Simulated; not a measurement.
All-electron atom: U XLIV in [Kr] 4d10 4f3 (the NIST ground configuration). All-electron calculation, scalar-relativistic Kohn-Sham, r2SCAN, spin-polarised, spherical densities, finite nucleus; open shells are filled with parallel spins first (spin-orbit coupling, left out, can overturn this in heavy ions); meta-GGA in the generalised Kohn-Sham scheme; Fermi nuclear charge, rms radius 5.8571 fm. Program: a radial shooting solver on a logarithmic mesh with Libxc functionals.

X-ray form factor f0, the Fourier transform of the density (f0(0) = 49):

| sin(theta)/lambda (1/angstrom) | f0 (electrons) |
|---|---|
| 0.05 | 48.947 |
| 0.1 | 48.788 |
| 0.15 | 48.524 |
| 0.2 | 48.158 |
| 0.25 | 47.695 |
| 0.3 | 47.137 |
| 0.4 | 45.763 |
| 0.5 | 44.085 |
| 0.6 | 42.165 |
| 0.8 | 37.852 |
| 1 | 33.333 |
| 1.25 | 28.036 |
| 1.5 | 23.609 |
| 2 | 17.749 |

Cost: the calculation behind this took 0.17 s (wall time) on one thread (processor not recorded).
